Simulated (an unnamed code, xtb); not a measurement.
One start relaxed at several levels (xtb for GFN2-xTB, else the unnamed code in def2-SVP; the unnamed code runs restricted): Al(iBu)3, reference geometry (rough xTB geometry).

```xyz
40

Al    -0.2908     0.2394     0.0369
C     -0.6117    -0.7126    -1.7145
C     -1.0395     0.2593    -2.8257
C      0.1192     1.1700    -3.2142
C     -2.2145     1.1036    -2.3517
H     -1.4388    -1.4233    -1.5545
H      0.2167    -1.3252    -2.0967
H     -1.3517    -0.3063    -3.7149
H      0.4445     1.7287    -2.3339
H     -0.1825     1.8771    -3.9858
H      0.9612     0.5917    -3.5881
H     -1.9123     1.6685    -1.4627
H     -3.0602     0.4738    -2.0838
H     -2.5343     1.8084    -3.1176
C      1.3393     1.2897     0.5986
C      2.7076     0.6004     0.4873
C      3.0612     0.3501    -0.9752
C      2.6941    -0.7208     1.2467
H      1.1774     1.5652     1.6539
H      1.4037     2.2541     0.0721
H      3.4821     1.2450     0.9274
H      2.2930    -0.2746    -1.4273
H      4.0219    -0.1547    -1.0620
H      3.1155     1.2868    -1.5251
H      1.8804    -1.3475     0.8648
H      2.5332    -0.5565     2.3109
H      3.6324    -1.2571     1.1210
C     -1.8965     0.2719     1.2622
C     -1.8944    -0.7851     2.3753
C     -0.7684    -0.5075     3.3630
C     -1.7254    -2.1731     1.7715
H     -2.8004     0.1154     0.6519
H     -2.0392     1.2578     1.7300
H     -2.8494    -0.7561     2.9194
H      0.1853    -0.5474     2.8356
H     -0.7572    -1.2435     4.1651
H     -0.8782     0.4810     3.8033
H     -0.8047    -2.1962     1.1790
H     -2.5578    -2.4131     1.1144
H     -1.6605    -2.9369     2.5437
```
Charge 0, spin multiplicity 1.

Bonds are judged by distance (1.2 times the sum of covalent radii, 1.32 for bridging hydrogen, 1.5 where pieces are held stiffly; atoms across a flat four-ring of two O, N, S or halogen bridges, and doubly bridged s-block atoms, are not joined).

```tsv
level	first stationary point	lowering from it (kcal/mol)	final structure	point group	Al–C bonds (Å)	C–C bonds (Å)	C–H bonds (Å)	lowest mode (cm⁻¹)	rough cost (core-s, shared machine)
GFN2-xTB	minimum	0.0	same bonds, trigonal planar	C1	2.018 to 2.019	1.523 to 1.537	1.088 to 1.103	30	-
PBE	very flat minimum (lowest mode 16 cm⁻¹; its symmetry is not resolved)	0.0	same bonds, trigonal planar	C1	2.000 to 2.004	1.535 to 1.549	1.109 to 1.118	16	5000
B3LYP (VWN5)	very flat minimum (lowest mode 6 cm⁻¹; its symmetry is not resolved)	0.0	same bonds, trigonal planar	C1	[?]	[?]	[?]	6	20000
```

Question: Estimate the withheld B3LYP (VWN5) entries.

Answer: 
- B3LYP (VWN5), Al–C bonds (Å): 1.992 to 1.996
- B3LYP (VWN5), C–C bonds (Å): 1.534 to 1.550
- B3LYP (VWN5), C–H bonds (Å): 1.102 to 1.112
